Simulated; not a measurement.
The numbers below are computed, except where a source is named.
Species: Lr2+. Configuration: [Rn] 5f14 7s1 (the NIST ground configuration). Code: a radial shooting solver on a logarithmic mesh with Libxc functionals. Model: scalar-relativistic Kohn-Sham, r2SCAN, spin-polarised, spherical densities, finite nucleus; open shells are filled with parallel spins first (spin-orbit coupling, left out, can overturn this in heavy ions); meta-GGA in the generalised Kohn-Sham scheme; Fermi nuclear charge, rms radius 5.95 fm (estimated from 0.836 A^(1/3) + 0.57 fm).

Unscreened Slater integrals over Kohn-Sham orbitals (hartree). They are taken over the spin-up orbitals.

| integral | value |
|---|---|
| F0(7s,7s) | 0.29978 |
| F0(7s,5f) | 0.37848 |
| G3(7s,5f) | 0.019936 |
| F0(7s,6p) | 0.36261 |
| G1(7s,6p) | 0.041873 |
| F0(7s,6s) | 0.37263 |
| G0(7s,6s) | 0.015422 |
| F0(5f,5f) | 0.92657 |
| F2(5f,5f) | 0.45857 |
| F4(5f,5f) | 0.29972 |
| F6(5f,5f) | 0.22031 |
| F0(5f,6p) | 0.69448 |
| F2(5f,6p) | 0.29196 |
| G2(5f,6p) | 0.17678 |
| G4(5f,6p) | 0.13200 |
| F0(5f,6s) | 0.82129 |
| G3(5f,6s) | 0.24229 |
| F0(6p,6p) | 0.60213 |
| F2(6p,6p) | 0.32844 |
| F0(6p,6s) | 0.66533 |
| G1(6p,6s) | 0.39997 |
| F0(6s,6s) | 0.76439 |

The run behind this took 0.33 s (wall time) on one thread (processor not recorded).
